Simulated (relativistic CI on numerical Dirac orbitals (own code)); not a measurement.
# Calculated levels, Fm³²⁺

These numbers are calculated, not measured: Dirac-Coulomb-Breit CI, orbitals from a KLI potential per configuration, model QED, unscaled Slater integrals (own radial code, finite nucleus).

Configuration list (outside the closed core [Kr] 4d10): 4f¹⁴5s²5p⁶, 4f¹⁴5s²5p⁵5d, 4f¹⁴5s5p⁶5d, 4f¹⁴5s²5p⁵5f, 4f¹⁴5s²5p⁵5g, 4f¹⁴5s5p⁶5f, 4f¹⁴5s²5p⁵6s, 4f¹⁴5s5p⁶5g, 4f¹⁴5s²5p⁵6p, 4f¹³5s²5p⁶5d, 4f¹⁴5s5p⁶6s, 4f¹⁴5s²5p⁵6d, 4f¹⁴5s5p⁶6p, 4f¹⁴5s²5p⁵6f, 4f¹⁴5p⁶5d5f, 4f¹⁴5s²5p⁵7s, 4f¹⁴5p⁶5d², 4f¹⁴5p⁵5d³, 4f¹⁴5p⁵5d²5f, 4f¹⁴5p⁵5d²5g, 4f¹⁴5p⁵5d²6s, 4f¹⁴5p⁶5f², 4f¹⁴5p⁵5d5f², 4f¹⁴5p⁵5f³, 4f¹⁴5p⁵5f²5g, 4f¹⁴5p⁵5f²6s, 4f¹⁴5p⁶5g², 4f¹⁴5p⁵5d5g², 4f¹⁴5p⁵5f5g², 4f¹⁴5p⁵5g³, 4f¹⁴5p⁵5g²6s. Double excitations out of closed p, d and f shells are left out; levels of such configurations are missing from the list, as are those of other unlisted configurations, and high levels can miss mixing partners. These lack a partner that the ground configuration has and come out too high: 4f¹⁴5s²5p⁵6p, 4f¹³5s²5p⁶5d, 4f¹⁴5s²5p⁵6d, 4f¹⁴5s²5p⁵6f, 4f¹⁴5s²5p⁵7s.

```csv
No.,Configuration,Term,J,E (eV),%,Next component (%),Landé g
1,4f¹⁴5s²5p⁶,¹S,0,0.000,100,,
2,4f¹⁴5s²5p⁵5d,³P°,0,121.900,100,,
3,4f¹⁴5s²5p⁵5d,³P°,1,125.641,70,29 ³D°,1.205
4,4f¹⁴5s²5p⁵5d,³F°,3,127.486,56,36 ¹F°,1.070
5,4f¹⁴5s²5p⁵5d,³D°,2,128.461,54,19 ³F°,1.078
6,4f¹⁴5s²5p⁵5d,³F°,4,145.116,100,,1.247
7,4f¹⁴5s²5p⁵5d,¹D°,2,147.021,48,42 ³P°,1.201
8,4f¹⁴5s²5p⁵5d,³D°,3,150.903,69,29 ¹F°,1.229
9,4f¹⁴5s²5p⁵5d,¹P°,1,164.167,52,30 ³D°,0.938
10,4f¹⁴5s²5p⁵5d,³F°,2,243.569,73,22 ¹D°,0.767
11,4f¹⁴5s²5p⁵5d,¹P°,1,257.315,47,41 ³D°,0.849
12,4f¹⁴5s²5p⁵5d,³P°,2,264.635,45,38 ³D°,1.276
13,4f¹⁴5s²5p⁵5d,³F°,3,266.239,42,35 ¹F°,1.109
14,4f¹⁴5s²5p⁵5f,³D,1,304.031,90,10 4f¹⁴5s5p⁶5d ³D,0.497
15,4f¹⁴5s²5p⁵5f,³D,2,308.251,69,24 ³F,1.043
16,4f¹⁴5s²5p⁵5f,³G,4,311.243,57,38 ¹G,1.038
17,4f¹⁴5s²5p⁵5f,³F,3,312.917,59,18 ³G,1.057
18,4f¹⁴5s²5p⁵5f,³G,5,314.361,100,,1.198
19,4f¹⁴5s²5p⁵5f,¹F,3,315.750,56,31 ³D,1.088
20,4f¹⁴5s²5p⁵5f,³F,4,319.204,69,28 ¹G,1.171
21,4f¹⁴5s²5p⁵5f,¹D,2,321.907,61,31 ³F,0.906
22,4f¹⁴5s5p⁶5d,³D,1,341.007,90,10 4f¹⁴5s²5p⁵5f ³D,0.496
23,4f¹⁴5s5p⁶5d,³D,2,341.872,64,28 ¹D,1.108
24,4f¹⁴5s²5p⁵6s,³P°,2,348.501,100,,1.498
25,4f¹⁴5s²5p⁵6s,¹P°,1,350.163,66,34 ³P°,1.167
26,4f¹⁴5s5p⁶5d,³D,3,358.328,96,2 4f¹⁴5s²5p⁵5f ³F,1.319
27,4f¹⁴5s5p⁶5d,¹D,2,363.477,71,27 ³D,1.044
28,4f¹⁴5s²5p⁵6p,³P,1,389.400,48,33 ³S,1.529
29,4f¹⁴5s²5p⁵6p,³D,2,390.243,50,34 ¹D,1.161
30,4f¹⁴5s²5p⁵5f,³G,3,428.763,72,19 ¹F,0.824
31,4f¹⁴5s²5p⁵5f,³F,2,433.626,43,36 ¹D,0.887
32,4f¹⁴5s²5p⁵5f,³D,3,434.940,52,30 ³F,1.199
33,4f¹⁴5s²5p⁵5f,³G,4,434.985,40,34 ¹G,1.083
34,4f¹⁴5s²5p⁵6p,¹P,1,439.994,55,35 ³S,1.312
35,4f¹⁴5s²5p⁵6p,³D,3,440.173,100,,1.331
36,4f¹⁴5s²5p⁵6p,³P,2,442.505,67,33 ¹D,1.332
37,4f¹⁴5s²5p⁵6p,¹S,0,446.878,62,38 ³P,
38,4f¹⁴5s²5p⁵5g,³F°,2,462.896,98,2 4f¹⁴5s5p⁶5f ³F°,0.665
39,4f¹⁴5s²5p⁵5g,³F°,3,465.038,76,14 ³G°,1.029
40,4f¹⁴5s²5p⁵5g,³H°,6,465.965,100,,1.165
41,4f¹⁴5s²5p⁵6s,³P°,0,466.791,99,1 4f¹⁴5s²5p⁵6d ³P°,
42,4f¹⁴5s²5p⁵5g,³H°,5,466.839,56,40 ¹H°,1.023
43,4f¹⁴5s²5p⁵6s,³P°,1,467.737,66,34 ¹P°,1.326
44,4f¹⁴5s²5p⁵5g,³F°,4,467.870,44,33 ³G°,1.129
45,4f¹⁴5s²5p⁵5g,¹G°,4,469.550,43,29 ³G°,0.956
```

Energies count from the lowest computed level; ° marks odd parity.

The mean weight of the leading LS term, summed over parents, in these 45 levels is 68 %, and that of the leading jj configuration (from the same eigenvectors) 96 %, so jj coupling describes them better and the LS labels are nominal.

At this charge energies of transitions that change n are usually good to better than 1 %, and those within a shell (Δn = 0) to a few per cent.

LS names give the leading component of a level, which can be under half, so a name can repeat, a term be missing and a line seem to break the LS rules.

Time and hardware: the calculation behind this took 6.1 s of wall time on one thread of Intel Xeon Platinum 8559C (Emerald Rapids). The host was shared, so the time is rough.
